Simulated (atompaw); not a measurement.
Logarithmic derivatives: Mo (Z = 42), PAW (atompaw)

atompaw 4.2.0.5 input, output lines left out:

```
Mo 42
GGA-PBESOL scalarrelativistic loggrid 1500 logderivrange -7 5 301
5 5 4 0 0 0
5 1 0
4 2 4
0 0 0
c
c
c
v
v
c
c
v
v
c
v
2
2.65 2.55 2.20 2.20
n
n
y
3.6
n
custom polynom2 7 10 vanderbiltortho gaussian
3 0.5 troulliermartins
1.30
2.65
2.00
2.65
2.65
2.65
```

The phase is arctan(r·u′/u) with u = r·R(r), unwrapped; energies in Ry, scanned from -7 to 5 Ry. A pole is an energy at which the radial function vanishes at the test radius. The pseudo phase is shifted by a multiple of π to meet the all-electron one at the reference energy, and phase errors are pseudo minus all-electron; the curves can meet again beyond the range given. Levels narrower than the energy grid can be missing from the lists of poles.

```tsv
channel	radius (bohr)	reference energy (Ry)	poles, all-electron	poles, pseudo	unbroken range about the reference energy with phases within 0.05 rad	phase error 1 Ry above the reference energy (rad)
s	2.67	-0.36	-4.89, 2.32	-4.89, 1.78	below 1.6	-0.023
p	2.67	-0.10	-2.94, 3.53	-2.94, 2.43	below 0.6	-0.088
d	2.67	-0.42	0.02	0.05	below 1.4	+0.024
```

Phases in the d channel:

| E (Ry) | all-electron | pseudo |
| --- | --- | --- |
| -7.00 | 1.427 | 1.435 |
| -6.52 | 1.422 | 1.430 |
| -6.04 | 1.416 | 1.425 |
| -5.56 | 1.409 | 1.418 |
| -5.08 | 1.401 | 1.411 |
| -4.60 | 1.392 | 1.403 |
| -4.12 | 1.381 | 1.393 |
| -3.64 | 1.368 | 1.380 |
| -3.16 | 1.351 | 1.365 |
| -2.68 | 1.329 | 1.344 |
| -2.20 | 1.297 | 1.314 |
| -1.72 | 1.245 | 1.265 |
| -1.24 | 1.135 | 1.160 |
| -0.76 | 0.657 | 0.696 |
| -0.28 | -1.308 | -1.304 |
| 0.20 | -1.643 | -1.626 |
| 0.68 | -1.770 | -1.744 |
| 1.16 | -1.886 | -1.848 |
| 1.64 | -2.063 | -2.003 |
| 2.12 | -2.472 | -2.360 |
| 2.60 | -3.472 | -3.367 |
| 3.08 | -4.173 | -4.162 |
| 3.56 | -4.424 | -4.424 |
| 4.04 | -4.542 | -4.540 |
| 4.52 | -4.611 | -4.606 |
| 5.00 | -4.659 | -4.650 |

The atompaw run behind this needed 3.8 s of wall time on one thread (processor not recorded).
